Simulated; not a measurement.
All-electron atom: Po II in [Xe] 4f14 5d10 6s1 6p3 5f1 (not the ground configuration). Method: Dirac Kohn-Sham, PBE, spin-unpolarised, spherical densities, finite nucleus; open shells fill j = l - 1/2 first; Fermi nuclear charge, rms radius 5.5628 fm; computed with a radial shooting solver on a logarithmic mesh with Libxc functionals.

Normalised radial functions P(r) = r R(r) (large component), r in bohr:

```
   r/bohr * 5p3/2, o 6p1/2, + 7s1/2 (the largest magnitude, 1.22, reaches the edge; | marks zero, & curves that meet)
 0.001648                             &
 0.001949                             &+
 0.002306                             &+
 0.002728                             &+
 0.003227                             &+
 0.003817                             &+
 0.004552                             |&
 0.005384                             |&
 0.006369                             |&
 0.007534                             |&*
 0.008913                             |&*
  0.01054                             |&*
  0.01247                             |+o*
  0.01475                             + o *
  0.01759                             + o  *
  0.02081                             + o   *
  0.02462                            +|  o  *
  0.02912                            +|  o   *
  0.03445                            +|  o   *
  0.04075                            +| o    *
  0.04821                            +|o    *
  0.05702                            +o   *
    0.068                            o+*
  0.08044                          *o +
  0.09515                      *   o  |+
   0.1126                   *     o   | +
   0.1332                   *      o  | +
   0.1575                     *     o |+
   0.1863                          *  +o
   0.2204                            +|  o*
   0.2628                           + |    o     *
   0.3109                           + |    o         *
   0.3678                            +|  o         *
   0.4351                            o|+    *
   0.5146                        &    |  +
   0.6088             *       o       |   +
   0.7202     *               o       |  +
   0.8519  *                    o     | +
    1.016    *                      + o
    1.202          *              +   |     o
    1.422                *      +     |           o
    1.682                      *+     |              o
    1.989                         &   |                o
    2.353                            *+               o
    2.784                             *    +       o
    3.293                             *        &
    3.926                             *     o    +
    4.645                             *  o        +
    5.494                             *o        +
      6.5                             &       +
    7.689                             &    +
    9.095                             &  +
    10.76                             &+
    12.73                             &
    15.18                             &
    17.95                             &
    21.24                             &
    25.12                             &
```

5p3/2: eigenvalue -113.80 eV, 3 radial nodes at r = 0.0698, 0.199, 0.480 bohr, <r> = 0.946 bohr, 90 % of the charge inside 1.36 bohr. 6p1/2: eigenvalue -19.713 eV, 4 radial nodes at r = 0.0607, 0.179, 0.425, 1.03 bohr, <r> = 2.30 bohr, 90 % of the charge inside 3.35 bohr. 7s1/2 (empty): eigenvalue -7.367 eV, 6 radial nodes at r = 0.0180, 0.0728, 0.187, 0.418, 0.933, 2.33 bohr, <r> = 4.91 bohr, 90 % of the charge inside 7.08 bohr.

Run time: the calculation behind this took 0.2 s on one thread (processor not recorded).
